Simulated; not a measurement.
Reactions of C₃H₆O₂, SMILES `COCC=O`.

Calculated with an electronic-structure code (gas phase, PBE0-D4/def2-TZVP geometries, no zero-point term in ΔE). CCSD(T)/CBS is the MP2 limit (def2-TZVPP, def2-QZVPP) plus CCSD(T) − MP2 in def2-TZVPP, frozen cores. This one scheme is used for every species. Functionals use def2-TZVPP. Elements past krypton have def2 core potentials. For Cd, Te outer-core shells are correlated without core-valence functions, which leaves a few kJ/mol of doubt a bond. One conformer a species, not always the lowest.

```csv
reaction,PBE0-D4 (kcal/mol)
`COCC=O` + `[SH][Cd][Cl]` → `C[S][Cd][Cl]` + `O=CCO`,-8.3
`COCC=O` + CH₃NH₂ → `CNCOC` + `C=O`,5.9
`COCC=O` + `CB[TeH]` → `CB[Te]C` + `O=CCO`,-15.3
`COCC=O` + H₂S → `COCS` + `C=O`,7.0
`COCC=O` + CH₃OH → `COC=O` + `COC`,-15.8
`COCC=O` + HCl → `O=CCCl` + CH₃OH,-1.8
`COCC=O` + `COCCO` → `COCCOC=O` + `COC`,-12.7
```

**Question.** Give the CCSD(T)/CBS values in the same order. (Best estimate.)

**Answer.** The program gave: -7.5, 5.5, -16.2, 6.9, -14.1, -2.0, -11.0 kcal/mol.

Largest T1 diagnostic: 0.015, for `C=O`.

Wall-clock times of runs on species here: PBE0-D4/def2-TZVP vibrational analysis (14 runs), 1.5 s to 3.4 min each. They ran on 2 to 4 threads of various Arm Neoverse and Intel Xeon processors (where recorded). Some shared hosts; development build.
